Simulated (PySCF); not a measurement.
Ga(H)2(Me)(OH2) (CH7GaO), SMILES O.[CH3][GaH2] (of its parts, which are bonded in the computed structure), neutral, multiplicity 1.

Coordinates come from a ωB97X-D3(BJ)/def2-SVP optimisation. The structure was generated by enumeration; whether it is a known compound was not checked.

Level of theory: C-PCM-PBE0/def2-SVP run with PySCF 2.14.0.

The values are the electrostatic part of the solvation free energy, E(continuum) − E(gas) at the gas-phase geometry, in a cavity of scaled van der Waals radii (PySCF's table); cavitation and dispersion terms are not included. A continuum can't describe solvent molecules that bind to the metal. In vacuum the orbital gap is 7.23 eV. The dipole moment in vacuum is 3.72 D.

Computed values in water (ε = 78.36), cyclohexanone (ε = 15.62), 2-propanol (ε = 19.26):
```json
[
 {"solvent": "water", "ε": "78.36", "ΔG(elec) (kcal/mol)": "-10.0", "dipole (D)": "4.36", "gap (eV)": "7.92"},
 {"solvent": "cyclohexanone", "ε": "15.62", "ΔG(elec) (kcal/mol)": "-9.4", "dipole (D)": "4.32", "gap (eV)": "7.89"},
 {"solvent": "2-propanol", "ε": "19.26", "ΔG(elec) (kcal/mol)": "-9.5", "dipole (D)": "4.33", "gap (eV)": "7.90"}
]
```
